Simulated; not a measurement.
Input:

Input:
```yaml
crystal:
  periodic: [false, false, false]
  atoms:
    - {symbol: Ga, position_ang: [-0.00000000, -0.00000000, -0.42839908]}
    - {symbol: F, position_ang: [0.00000000, 0.00000000, 1.47559683]}
basis:
  gaussian:
    orbitals: def2-TZVPD
hamiltonian:
  xc: {name: wB97X}
total_charge: -1
magnetization: {spin_polarized: true, initial_magnetization: 1}
```

**Question.** Which total energy does the run end on?

**Answer.** -2024.80716 Eh (wB97X/def2-TZVPD). The basis has 94 functions.
